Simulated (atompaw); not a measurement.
# Scattering properties, PAW (atompaw) potential for aluminium (Al)

atompaw 4.2.0.5 input, output lines left out:

```
Al 13
GGA-PBE scalarrelativistic loggrid 1500 logderivrange -3 5 201
3 3 0 0 0 0
3 1 1
0 0 0
c
c
v
c
v
2
2.65 2.55 1.90 1.60
y
2.4
n
y
0.3
n
y
-0.1
y
1.25
n
custom rrkj gramschmidtortho besselshape
bessel
2.65
2.35
2.65
2.65
2.65
2.65
```

The phase is arctan(r·u′/u) with u = r·R(r), unwrapped; energies in Ry, scanned from -3 to 5 Ry. A pole is an energy at which the radial function vanishes at the test radius. The pseudo phase is shifted by a multiple of π to meet the all-electron one at the reference energy, and phase errors are pseudo minus all-electron; the curves can meet again beyond the range given. Levels narrower than the energy grid can be missing from the lists of poles.

```csv
channel,radius (bohr),reference energy (Ry),"poles, all-electron","poles, pseudo",unbroken range about the reference energy with phases within 0.05 rad,phase error 1 Ry above the reference energy (rad)
s,2.65,-0.57,0.63,0.63,below 3.6,-0.001
p,2.65,-0.20,1.41,1.41,below 3.4,-0.000
d,2.65,-0.10,2.21,2.21,below 3.7,+0.000
```

Phases in the d channel:

```json
{"E (Ry)": "-3.00", "all-electron": "1.358", "pseudo": "1.358"}
{"E (Ry)": "-2.76", "all-electron": "1.349", "pseudo": "1.350"}
{"E (Ry)": "-2.52", "all-electron": "1.340", "pseudo": "1.340"}
{"E (Ry)": "-2.28", "all-electron": "1.329", "pseudo": "1.329"}
{"E (Ry)": "-2.04", "all-electron": "1.316", "pseudo": "1.316"}
{"E (Ry)": "-1.80", "all-electron": "1.302", "pseudo": "1.302"}
{"E (Ry)": "-1.56", "all-electron": "1.284", "pseudo": "1.284"}
{"E (Ry)": "-1.32", "all-electron": "1.263", "pseudo": "1.263"}
{"E (Ry)": "-1.08", "all-electron": "1.237", "pseudo": "1.237"}
{"E (Ry)": "-0.84", "all-electron": "1.204", "pseudo": "1.204"}
{"E (Ry)": "-0.60", "all-electron": "1.160", "pseudo": "1.160"}
{"E (Ry)": "-0.36", "all-electron": "1.098", "pseudo": "1.098"}
{"E (Ry)": "-0.12", "all-electron": "1.006", "pseudo": "1.006"}
{"E (Ry)": "0.12", "all-electron": "0.856", "pseudo": "0.856"}
{"E (Ry)": "0.36", "all-electron": "0.581", "pseudo": "0.581"}
{"E (Ry)": "0.60", "all-electron": "0.062", "pseudo": "0.063"}
{"E (Ry)": "0.84", "all-electron": "-0.595", "pseudo": "-0.595"}
{"E (Ry)": "1.08", "all-electron": "-1.026", "pseudo": "-1.026"}
{"E (Ry)": "1.32", "all-electron": "-1.253", "pseudo": "-1.253"}
{"E (Ry)": "1.56", "all-electron": "-1.385", "pseudo": "-1.385"}
{"E (Ry)": "1.80", "all-electron": "-1.471", "pseudo": "-1.471"}
{"E (Ry)": "2.04", "all-electron": "-1.534", "pseudo": "-1.534"}
{"E (Ry)": "2.28", "all-electron": "-1.585", "pseudo": "-1.584"}
{"E (Ry)": "2.52", "all-electron": "-1.630", "pseudo": "-1.628"}
{"E (Ry)": "2.76", "all-electron": "-1.673", "pseudo": "-1.669"}
{"E (Ry)": "3.00", "all-electron": "-1.719", "pseudo": "-1.711"}
{"E (Ry)": "3.24", "all-electron": "-1.771", "pseudo": "-1.757"}
{"E (Ry)": "3.48", "all-electron": "-1.836", "pseudo": "-1.812"}
{"E (Ry)": "3.72", "all-electron": "-1.929", "pseudo": "-1.882"}
{"E (Ry)": "3.96", "all-electron": "-2.079", "pseudo": "-1.981"}
{"E (Ry)": "4.20", "all-electron": "-2.364", "pseudo": "-2.136"}
{"E (Ry)": "4.44", "all-electron": "-2.952", "pseudo": "-2.410"}
{"E (Ry)": "4.68", "all-electron": "-3.693", "pseudo": "-2.906"}
{"E (Ry)": "4.92", "all-electron": "-4.114", "pseudo": "-3.536"}
```

Cost: the atompaw run behind this took 1.9 s of wall time on one thread (processor not recorded).
